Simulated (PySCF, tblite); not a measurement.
Isomers of C7H11O (doublet state), one GFN2-xTB conformer each. Single-point energies are computed at B3LYP/pcH-1 (PySCF, gas phase, no added dispersion term), electronic only. GFN2-xTB treats the open shell by occupation alone, and not every SCF solution was tested for stability.

```json
{"SMILES": "C=C=C[C](O)CCC", "GFN2-xTB relative energy (kJ/mol)": "116.3"}
{"SMILES": "[CH2][C@]1(O)CCC(=C)C1", "GFN2-xTB relative energy (kJ/mol)": "82.1"}
{"SMILES": "CC[C@@]12CC[CH][C@@H]1O2", "GFN2-xTB relative energy (kJ/mol)": "25.6"}
{"SMILES": "[CH2]C(=O)C1CCCC1", "GFN2-xTB relative energy (kJ/mol)": "0.0"}
```

Conformers: `[CH2:1]=[C:2]=[CH:3][C:4]([OH:5])[CH2:6][CH2:7][CH3:8]` (doublet state) with C2–C3–C4–O5 -179°, C3–C4–O5–H 0°, C3–C4–C6–C7 -81°, C4–C6–C7–C8 179°; `[CH2:1][C@:2]1([OH:3])[CH2:4][CH2:5][C:6](=[CH2:7])[CH2:8]1` (doublet state) with H–C1–C2–O3 3° and -174°, C1–C2–O3–H -44°, C1–C2–C4–C5 -82°, C2–C4–C5–C6 -28°, C4–C5–C6–C7 -174°, C5–C6–C8–C2 16°; `[CH3:1][CH2:2][C@@:3]12[CH2:4][CH2:5][CH:6][C@@H:7]1[O:8]2` (doublet state) with C1–C2–C3–C4 -73°, C2–C3–C4–C5 157°, C3–C4–C5–C6 -15°, C4–C5–C6–C7 17°, C5–C6–C7–O8 50°; `[CH2:1][C:2](=[O:3])[CH:4]1[CH2:5][CH2:6][CH2:7][CH2:8]1` (doublet state) with H–C1–C2–O3 -178° and -8°, C1–C2–C4–C5 73°, C2–C4–C5–C6 101°, C4–C5–C6–C7 38°, C5–C6–C7–C8 -42°, C6–C7–C8–C4 30°.

Question: What does B3LYP/pcH-1 give for the same structures?

Answer: 
```csv
SMILES,B3LYP/pcH-1 E (Eh),B3LYP/pcH-1 (kJ/mol),GFN2-xTB (kJ/mol),point group
[CH2]C(=O)C1CCCC1,-348.56542,0.0,0.0,C1
[CH2][C@]1(O)CCC(=C)C1,-348.53031,92.2,82.1,C1
C=C=C[C](O)CCC,-348.52821,97.7,116.3,C1
CC[C@@]12CC[CH][C@@H]1O2,-348.52669,101.7,25.6,C1
```

Both levels put the same isomer lowest; measured from each level's own lowest isomer, the values differ by up to 76.1 kJ/mol (CC[C@@]12CC[CH][C@@H]1O2: 25.6 against 101.7). As drawn, the highest has a three-membered ring, which the lowest lacks. Neighbours under 21 kJ/mol apart ([CH2][C@]1(O)CCC(=C)C1 and C=C=C[C](O)CCC; C=C=C[C](O)CCC and CC[C@@]12CC[CH][C@@H]1O2) can change places with a better method, another conformer or zero-point energy.

Question: What happens when harmonic zero-point energies from GFN2-xTB frequencies are added?

Answer: 
```
                  SMILES  ZPE (kJ/mol)  electronic (kJ/mol)  with ZPE (kJ/mol)
       [CH2]C(=O)C1CCCC1         424.7                  0.0                0.0
  [CH2][C@]1(O)CCC(=C)C1         414.5                 92.2               82.0
          C=C=C[C](O)CCC         412.7                 97.7               85.7
CC[C@@]12CC[CH][C@@H]1O2         422.9                101.7               99.9
```

The zero-point energies span 12.0 kJ/mol. The order is unchanged.

Wall-clock times with 19 atoms in the input: PySCF (4 runs), 45 s to 2.6 min each. They ran on one thread of various AMD EPYC and Arm Neoverse processors. Each time covers all that its run computed. The hosts were shared, so the times are rough.
